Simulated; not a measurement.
Two isomers of C2H7GeNO: A = `C[N](C)[Ge][OH]`, B = `[CH3][GeH2]/[N]=C\O`.

Isolated molecules relaxed with PBE0-D4/def2-TZVP; ΔE leaves out vibrations. CCSD(T)/CBS is the MP2 limit (def2-TZVPP, def2-QZVPP) plus CCSD(T) − MP2 in def2-TZVPP, frozen cores. Functionals use def2-TZVPP. For Ge outer-core shells are correlated without core-valence functions, which leaves a few kJ/mol of doubt a bond. Scalar relativity is left out up to krypton. Each species was taken in one conformer, which may not be the lowest.

(1) Which is lower in electronic energy at CCSD(T)/CBS, and by how much? (An estimate is asked.)

(2) Give E(B) − E(A) in kcal/mol with HF/def2-TZVPP, PBE-D4, PBE0-D4, ωB97M-V, MP2/def2-TZVPP, B2PLYP, CCSD(T)/def2-TZVPP. (An estimate is asked.)

Largest T1 diagnostic: 0.014.

## Answers

(1) The program gave: A, by 19.4 kcal/mol.

(2) The program gave: HF/def2-TZVPP 12.8, PBE-D4 19.3, PBE0-D4 17.8, ωB97M-V 19.3, MP2/def2-TZVPP 16.6, B2PLYP 18.7, CCSD(T)/def2-TZVPP 15.7. None reverses the order clearly.

From PBE to PBE0 (25 % exact exchange), in def2-TZVPP and without D4, E(B) − E(A) moves by −1.4 kcal/mol. In def2-TZVPP, CCSD(T) changes the Hartree–Fock value by +2.9 kcal/mol (the triples alone add −0.2 kcal/mol) and MP2 changes it by +3.8 kcal/mol.

Wall times of runs on species here (12 atoms): PBE-D4/def2-TZVPP single point (2 runs), 2.8 to 3.1 s each; B97M-V/def2-TZVPP single point, 9.5 s; PBE0-D4/def2-TZVP relaxation (2 runs), 45 to 56 s each; CCSD(T)/def2-TZVPP single point (2 runs), 4.7 to 6.6 min each. They ran on 4 threads of Arm Neoverse V1 or Arm Neoverse V2. The hosts were shared, so the times are rough. The program was a development build.
